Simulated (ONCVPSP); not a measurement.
# niobium: ONCV pseudisation with PBEsol, scalar-relativistic reference atom.

```
Element                 : Nb (Z = 41)
Generator               : ONCVPSP 4.0.1
Type                    : optimised norm-conserving Vanderbilt (ONCV)
Functional              : PBEsol
Relativity              : scalar-relativistic
Frozen core             : [Kr]
Valence charge          : 5
Reference configuration : 4d4 5s1
Partial waves           : 5s: rc 2.40 bohr, ncon 5, nbas 9, qcut 2.2 1/bohr, 3 projectors, debl 0.8 Ha; p scattering state at 0.22 Ha: rc 2.30 bohr, ncon 3, nbas 6, qcut 3 1/bohr, 1 projector; 4d: rc 2.30 bohr, ncon 4, nbas 8, qcut 6.7 1/bohr, local; f scattering state at 0.46 Ha: rc 2.60 bohr, ncon 4, nbas 9, qcut 4.1 1/bohr, 2 projectors, debl 1.9 Ha
Local potential         : the d channel
Core correction         : Teter function, fcfact 2, rcfact 1.3
```

All-electron outer shells of the reference configuration (PBEsol, scalar-relativistic, ld1.x):

```tsv
shell	level (eV)	outermost node (bohr)	outermost maximum (bohr)
4p	-34.49	0.54	1.12
5s	-4.01	1.41	3.08
4d	-3.06	0.55	1.51
```

Does this generation succeed?

No. ONCVPSP 4.0.1 stopped with "optimize: ERROR ps0norm > uunorm, code will stop": the continuity conditions at rc already need more norm inside rc than the all-electron wave has, so norm conservation cannot be met. It happened in the s channel.

The ONCVPSP run behind this lasted 0.37 s of wall time on one thread (processor not recorded).
